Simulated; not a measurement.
`CBC=[Se]` + CH₄ → `CC=[Se]` + `BC`  (formal exchange of groups at a C–B bond)

Gas-phase electronic energies from the program, PBE0-D4/def2-TZVP geometries. CCSD(T)/CBS adds triple-zeta CCSD(T) − MP2 to the extrapolated MP2 energy (def2 sets, frozen cores). This one scheme is used for every species. DFT in def2-TZVPP. For Se outer-core shells are correlated without core-valence functions, which leaves a few kJ/mol of doubt a bond. Scalar relativity is left out up to krypton. One conformer a species, not always the lowest.

```csv
level,ΔE (kcal/mol)
r2SCANh-D4,15.5
ωB97M-V,13.3
revPBE,15.5
MP2/def2-SVP,13.5
CCSD(T)/def2-SVP,13.1
SCS-MP2/def2-TZVPP,12.7
CCSD(T)/def2-TZVPP,13.9
HF/CBS(def2),8.0
```

Task: What does CCSD(T)/CBS give? (Estimate.)

Result: Computed: +14.0 kcal/mol. The listed levels differ from it by 1.5, -0.7, 1.5, -0.5, -0.9, -1.3, -0.1, -6.0 kcal/mol.

Largest T1 diagnostic among the species: 0.018.

Leaving LDA and LC-ωPBE aside and taking each functional with its dispersion term where it has one, the values, not all of them listed here, spread over 4.7 kcal/mol, from ωB97X-V to PBE-D4. LDA lies +1.0 kcal/mol from PBE without D4. In def2-TZVPP, CCSD(T) changes the Hartree–Fock value by +5.8 kcal/mol (the triples alone add +1.2 kcal/mol) and MP2 changes it by +6.2 kcal/mol.

CCSD(T)/CBS has its own doubt, a few kJ/mol and more with outer-core shells, so smaller differences from it don't rank the levels.

Wall times of runs on species here (5 to 9 atoms): PBE-D4/def2-TZVPP single point (4 runs), 0.3 to 4.9 s each; CCSD(T)/def2-SVP single point (4 runs), 0.2 to 9 s each; wB97M-V/def2-TZVPP single point (4 runs), 0.9 to 21 s each; PBE0-D4/def2-TZVP vibrational analysis (4 runs), 1.7 s to 5 min each. They ran on 2 threads of AMD EPYC or Arm Neoverse V1 (where recorded). Some hosts were shared, and the program was a development build.
